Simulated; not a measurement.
Results of a calculation; reference values are marked as such.
Species: Po II. Configuration: [Xe] 4f14 5d9.5 6s2 6p3 7p0.5 (fractional occupations, a model configuration).

Level of theory: Dirac Kohn-Sham, Wu-Cohen GGA, spin-unpolarised, spherical densities, point nucleus; open shells fill j = l - 1/2 first (a radial shooting solver on a logarithmic mesh with Libxc functionals).

Energy parts (eV):
part                       energy
total                  -605328.68
kinetic                 711522.72
electron-nucleus      -1536753.38
Hartree                 230928.34
exchange-correlation    -11026.36

Orbitals (lengths in bohr, moments of r in powers of bohr; r(max) is where P^2 peaks; r(90%) holds 90 % of the orbital's charge):
1s1/2: occ. 2; eigenvalue (eV) -93120.43; r(max) 0.009469; r(90%) 0.0285; <1/r> 105.4
2s1/2: occ. 2; eigenvalue (eV) -16801.54; r(max) 0.05546; r(90%) 0.102; <1/r> 26.16
2p1/2: occ. 2; eigenvalue (eV) -16149.72; r(max) 0.04040; r(90%) 0.0887; <1/r> 26.09
2p3/2: occ. 4; eigenvalue (eV) -13692.52; r(max) 0.04836; r(90%) 0.101; <1/r> 20.52
3s1/2: occ. 2; eigenvalue (eV) -4087.140; r(max) 0.1561; r(90%) 0.248; <1/r> 9.579
3p1/2: occ. 2; eigenvalue (eV) -3792.557; r(max) 0.1452; r(90%) 0.239; <1/r> 9.484
3p3/2: occ. 4; eigenvalue (eV) -3240.493; r(max) 0.1613; r(90%) 0.263; <1/r> 8.025
3d3/2: occ. 4; eigenvalue (eV) -2759.847; r(max) 0.1249; r(90%) 0.237; <1/r> 7.927
3d5/2: occ. 6; eigenvalue (eV) -2643.306; r(max) 0.1293; r(90%) 0.243; <1/r> 7.608
4s1/2: occ. 2; eigenvalue (eV) -960.5746; r(max) 0.3500; r(90%) 0.530; <1/r> 4.077
4p1/2: occ. 2; eigenvalue (eV) -831.9583; r(max) 0.3472; r(90%) 0.538; <1/r> 3.966
4p3/2: occ. 4; eigenvalue (eV) -694.9413; r(max) 0.3793; r(90%) 0.587; <1/r> 3.462
4d3/2: occ. 4; eigenvalue (eV) -486.2842; r(max) 0.3696; r(90%) 0.607; <1/r> 3.269
4d5/2: occ. 6; eigenvalue (eV) -460.7292; r(max) 0.3793; r(90%) 0.623; <1/r> 3.157
4f5/2: occ. 6; eigenvalue (eV) -189.3278; r(max) 0.3324; r(90%) 0.672; <1/r> 2.836
5s1/2: occ. 2; eigenvalue (eV) -184.5374; r(max) 0.7534; r(90%) 1.15; <1/r> 1.723
4f7/2: occ. 8; eigenvalue (eV) -183.3476; r(max) 0.3368; r(90%) 0.681; <1/r> 2.794
5p1/2: occ. 2; eigenvalue (eV) -139.1698; r(max) 0.7860; r(90%) 1.23; <1/r> 1.604
5p3/2: occ. 4; eigenvalue (eV) -111.8089; r(max) 0.8610; r(90%) 1.36; <1/r> 1.419
5d3/2: occ. 4; eigenvalue (eV) -47.7408; r(max) 0.9785; r(90%) 1.70; <1/r> 1.154
5d5/2: occ. 5.5; eigenvalue (eV) -44.2197; r(max) 1.007; r(90%) 1.76; <1/r> 1.112
6s1/2: occ. 2; eigenvalue (eV) -27.7229; r(max) 1.758; r(90%) 2.85; <1/r> 0.6553
6p1/2: occ. 2; eigenvalue (eV) -17.4226; r(max) 2.012; r(90%) 3.39; <1/r> 0.5518
6p3/2: occ. 1; eigenvalue (eV) -14.2846; r(max) 2.250; r(90%) 3.79; <1/r> 0.4872
7p1/2: occ. 0.5; eigenvalue (eV) -4.2799; r(max) 6.057; r(90%) 9.26; <1/r> 0.1896
7p3/2: occ. 0; eigenvalue (eV) -3.9219; r(max) 6.474; r(90%) 9.90; <1/r> 0.1758

The highest occupied level is 7p1/2 at -4.280 eV. Summed over all electrons, <r^2> = 81.05 bohr^2, which gives a Langevin (diamagnetic) susceptibility term of -64.2 x 10^-6 cm^3/mol.

The run behind this took 0.31 s of wall time on one thread (processor not recorded).
